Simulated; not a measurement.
Series: mixed sandwiches, spin qubits among them. Isolated molecules, 0 K electronic values unless said otherwise. Each species was relaxed from one start; no search for lower structures was made at this level. Multiplicities of some members were assumed. In the def2 sets, heavy atoms carry core potentials.

The HOMO–LUMO gap from two functionals at the same geometries (r2SCAN-D4/def2-SVP), both: PBE-D3(BJ)/def2-TZVP and r2SCAN-D4/def2-TZVP.

| species | r2SCAN-D4/def2-TZVP (eV) |
|---|---|
| CpTi(C7H7) (troticene) | 1.93 |
| CpCr(C7H7) | 2.09 |
| CpCo(C4H4) | 3.50 |
| CpSc(cot) | 3.51 |
| CpY(cot) | 3.90 |
| [CpFe(C6H6)]+ | 3.59 |

**Question.** What does PBE-D3(BJ)/def2-TZVP give for each?

**Answer.** 
- CpTi(C7H7) (troticene): 1.68
- CpCr(C7H7): 1.74
- CpCo(C4H4): 3.13
- CpSc(cot): 3.21
- CpY(cot): 3.56
- [CpFe(C6H6)]+: 2.99
Over these rows, drawn at random from the members with no instability flagged (it was tested for open shells, ions and some series alone), PBE minus r2SCAN-D4: mean -0.36 eV, from -0.59 eV to -0.25 eV.
